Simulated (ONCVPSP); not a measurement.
# Plane-wave convergence, ONCV potential for Ta (Z = 73)

```
Element                 : Ta
Generator               : ONCVPSP 4.0.1
Type                    : optimised norm-conserving Vanderbilt (ONCV)
Functional              : LDA (Perdew-Zunger)
Relativity              : fully relativistic
Frozen core             : [Kr] 4d10 4f14
Valence charge          : 13
Reference configuration : 5s2 5p6 5d3.5 6s1.5
Partial waves           : 5s+6s: rc 1.85 bohr, ncon 5, nbas 9, qcut 5.6 1/bohr, 2 projectors; 5p: rc 2.15 bohr, ncon 4, nbas 8, qcut 5.8 1/bohr, 3 projectors, debl 1.7 Ha; 5d: rc 2.40 bohr, ncon 4, nbas 9, qcut 7.6 1/bohr, 1 projector
Local potential         : polynomial inside 1.45 bohr (lpopt 5, dvloc0 4 Ha)
Core correction         : Teter function, fcfact 4.5, rcfact 1.2
```

Open shells are filled in proportion to 2j + 1.

Q: For each optimised wave give the share of its norm inside rc, the residual kinetic energy above qcut (Ha) and the cutoffs (Ha) for errors of 10, 1, 0.1 and 0.01 mHa per electron.

A:

| wave | norm inside rc | residual KE | 10 mHa | 1 mHa | 0.1 mHa | 0.01 mHa |
| --- | --- | --- | --- | --- | --- | --- |
| 5s | 0.963 | 5.2e-04 | 10.4 | 14.4 | 55.2 | 68.3 |
| 6s | 0.071 | 2.8e-04 | 5.8 | 13.3 | 23.6 | 68.6 |
| 5p j=3/2 | 0.941 | 1.4e-07 | 8.1 | 10.6 | 12.7 | 14.3 |
| p projector 2 j=3/2 | 0.055 | 2.0e-06 | 6.0 | 8.4 | 10.5 | 12.1 |
| p projector 3 j=3/2 | 0.124 | 3.5e-05 | 7.5 | 9.7 | 12.3 | 24.7 |
| 5p j=1/2 | 0.967 | 3.5e-06 | 9.5 | 12.2 | 14.2 | 16.3 |
| p projector 2 j=1/2 | 0.067 | 7.5e-07 | 7.0 | 10.0 | 12.4 | 14.2 |
| p projector 3 j=1/2 | 0.135 | 1.3e-05 | 8.8 | 11.3 | 13.4 | 18.9 |
| 5d j=5/2 | 0.609 | 1.0e-09 | 9.7 | 13.5 | 16.9 | 20.0 |
| 5d j=3/2 | 0.650 | 1.1e-09 | 10.3 | 14.1 | 17.6 | 20.5 |

The occupied waves need 14 Ha and 55 Ha for 1 and 0.1 mHa. 1 of 4 tests not solved or not reliable.

Run time: the ONCVPSP run behind this took 5.7 s on one thread (processor not recorded).
